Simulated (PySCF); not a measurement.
Intended: HF2GaS (SMILES [F][Ga]([F])[SH]), singlet, geometry from GFN2-xTB (such geometries of metal compounds can be far from the true shape), LC-WPBE/6-31G, TDA in PySCF.

Here is a job for PySCF.
```python
from pyscf import gto, scf, dft, tdscf

mol = gto.Mole()
mol.atom = '''
    Ga   -0.238898    0.163125   -0.111972
    F    -1.857512   -0.103443   -0.721646
    F     0.218238    1.865589   -0.116494
    S     1.253362   -1.289280    0.634526
    H     2.105502   -0.287696    0.861967
'''
mol.basis = '6-31g'
mol.charge = 0
mol.spin = 0
mol.verbose = 3
mol.build()

mf = dft.RKS(mol)
mf.xc = 'lc_wpbe'
mf.max_cycle = 2
mf.kernel()
td = mf.TDA()
td.nstates = 5
td.kernel()
td.analyze()
```

The log (banner, timings and long lists left out):

```
SCF not converged.
SCF energy = -2522.35177106248

WARN: Ground state SCF is not converged

Excitation energies (eV)
[3.48541476 3.55765656 4.0675573  4.12574444 4.39220279]

** Singlet excitation energies and oscillator strengths **
Excited State   1:      3.48541 eV    355.72 nm  f=0.0100
Excited State   2:      3.55766 eV    348.50 nm  f=0.0000
Excited State   3:      4.06756 eV    304.81 nm  f=0.0000
Excited State   4:      4.12574 eV    300.51 nm  f=0.0744
Excited State   5:      4.39220 eV    282.28 nm  f=0.0262
```

Question: Diagnose this run.

Answer: The response ran on an unconverged SCF. The run doesn't converge: `WARN: Ground state SCF is not converged`. Mend: converge the SCF first.
```diff
 mf.xc = 'lc_wpbe'
-mf.max_cycle = 2
 mf.kernel()
```
The mended run converges to -2522.53320 Eh.
